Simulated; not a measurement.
Values are calculated unless marked as measured or tabulated.
Species: Xe14+. Configuration: [Ar] 3d10 4s1 4p6 4d5 (not the ground configuration). Code: a radial shooting solver on a logarithmic mesh with Libxc functionals. Model: scalar-relativistic Kohn-Sham, r2SCAN, spin-polarised, spherical densities, finite nucleus; open shells are filled with parallel spins first (spin-orbit coupling, left out, can overturn this in heavy ions); meta-GGA in the generalised Kohn-Sham scheme; Fermi nuclear charge, rms radius 4.7859 fm.

Radial electron density D(r) = 4 pi r^2 rho(r):

| r (bohr) | D(r) (e/bohr) | spin D(r) |
|---|---|---|
| 0.001351 | 3.502 | 0.00862 |
| 0.001731 | 5.301 | 0.0130 |
| 0.002236 | 8.035 | 0.0196 |
| 0.002865 | 11.84 | 0.0287 |
| 0.003672 | 17.12 | 0.0411 |
| 0.004705 | 24.15 | 0.0571 |
| 0.006078 | 33.33 | 0.0768 |
| 0.007788 | 43.73 | 0.0968 |
| 0.009981 | 54.56 | 0.113 |
| 0.01289 | 64.20 | 0.118 |
| 0.01652 | 69.65 | 0.103 |
| 0.02117 | 69.68 | 0.0661 |
| 0.02735 | 65.19 | 0.0223 |
| 0.03505 | 61.51 | 0.0208 |
| 0.04491 | 65.03 | 0.126 |
| 0.05755 | 77.29 | 0.384 |
| 0.07434 | 89.66 | 0.780 |
| 0.09526 | 87.91 | 1.25 |
| 0.1221 | 73.04 | 1.91 |
| 0.1577 | 64.17 | 2.85 |
| 0.2021 | 72.14 | 3.24 |
| 0.259 | 74.60 | 1.85 |
| 0.3345 | 52.21 | -0.0172 |
| 0.4286 | 27.88 | 2.01 |
| 0.5493 | 22.85 | 7.83 |
| 0.7039 | 22.79 | 10.5 |
| 0.9093 | 13.32 | 6.80 |
| 1.165 | 3.931 | 2.23 |
| 1.493 | 0.5258 | 0.342 |
| 1.929 | 0.02469 | 0.0186 |
| 2.472 | 0.0003956 | 0.000339 |

D(r) has 4 maxima, at r = 0.0186, 0.0825, 0.237, 0.634 bohr, and minima at 0.0362, 0.156, 0.519 bohr, inside which lie 1.98, 11.19, 29.23 electrons.

Timing: the calculation behind this needed 0.24 s of wall time on one thread (processor not recorded).
